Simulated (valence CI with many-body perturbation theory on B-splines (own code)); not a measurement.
The numbers below are computed, except where a source is named.
# A CI+MBPT run for Sg91+

The program does CI of the valence electrons with many-body perturbation theory for a frozen closed Dirac-Fock core.

Command, and the settings that its task file holds:

```sh
python run_cv.py task.json out
```

```
atom Sg  Z=106  mass_number=269  rms_radius_fm=5.9666
core [Ne]
valence 3s5
avg = 1
basis = S
breit = 1
cap = 10000
capref = 1200
cscale = 1
de = 0.0
dress = 0
eps = 2e-08
extrap = 1
h = 0.27
hh = 1
l2 = 3
lcore = 6
maxit = 60
n2 = 5
natural = 1
nlev = 20
nno = [3, 3, 3, 2, 1]
nroot = 26
nsp = [3, 3, 2, 1, 0]
pt2 = 1
qed = 1
rpa = 1
s1 = 1
s2 = 1
s3 = 1
screen = 1
tol = 2e-05
whole = 1
```

Task: What became of the run, and why?

Result: It gave no result: a shell was given more electrons than it holds. The program said: "a valence shell holds more than 4l+2 electrons".
